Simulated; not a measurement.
```yaml
crystal:
  periodic: [false, false, false]
  atoms:
    - {symbol: Li, position_ang: [-0.924030, -0.859916, -4.137989]}
    - {symbol: F, position_ang: [-1.004939, -1.719942, -2.550011]}
    - {symbol: Li, position_ang: [-1.010731, -0.909055, -0.917171]}
    - {symbol: F, position_ang: [-0.995980, -1.030539, 0.938425]}
    - {symbol: Li, position_ang: [-1.808209, -0.888649, 2.545334]}
    - {symbol: F, position_ang: [-0.947480, -0.952764, 4.120348]}
    - {symbol: F, position_ang: [-0.952740, 0.948053, -4.120222]}
    - {symbol: Li, position_ang: [-0.888645, 1.808597, -2.545098]}
    - {symbol: F, position_ang: [-1.030492, 0.996121, -0.938297]}
    - {symbol: Li, position_ang: [-0.909075, 1.010612, 0.917300]}
    - {symbol: F, position_ang: [-1.719932, 1.004575, 2.550160]}
    - {symbol: Li, position_ang: [-0.859936, 0.923449, 4.138145]}
    - {symbol: F, position_ang: [0.952185, -0.947479, -4.120467]}
    - {symbol: Li, position_ang: [0.888290, -1.808235, -2.545457]}
    - {symbol: F, position_ang: [1.030399, -0.995970, -0.938576]}
    - {symbol: Li, position_ang: [0.909197, -1.010736, 0.917027]}
    - {symbol: F, position_ang: [1.720278, -1.004940, 2.549771]}
    - {symbol: Li, position_ang: [0.860496, -0.924045, 4.137884]}
    - {symbol: Li, position_ang: [0.923461, 0.860493, -4.137993]}
    - {symbol: F, position_ang: [1.004603, 1.720304, -2.549916]}
    - {symbol: Li, position_ang: [1.010588, 0.909213, -0.917181]}
    - {symbol: F, position_ang: [0.996110, 1.030418, 0.938435]}
    - {symbol: Li, position_ang: [1.808553, 0.888284, 2.545215]}
    - {symbol: F, position_ang: [0.948037, 0.952171, 4.120354]}
basis:
  gaussian: {orbitals: def2-TZVP, initial_orbitals: start.molden}
total_charge: 1
magnetization: {spin_polarized: true, initial_magnetization: 1}
hamiltonian: {xc: pbe0, dispersion: d4}
scf: {omitted_lower_state_checks: [starts]}
output: {orbitals: {seedname: orbitals}}
```

The file start.molden holds the orbitals of an earlier run on this structure, at another level or in another basis.

```sh
$ dft run in.yaml --threads 4 --pin off --events-out ev --progress --plain --max-ram 6963MiB
```

Question: Does this run fit into the memory that it is given?

Answer: No. It has 540 basis functions, and the program plans for 10 GiB where 7 GiB are given.

Cost: the PBE0-D4/def2-TZVP single point behind this (24 atoms in its input) lasted 15 s of wall time on 4 threads of Arm Neoverse V2. The host was shared, so the time is rough. The program was a development build.
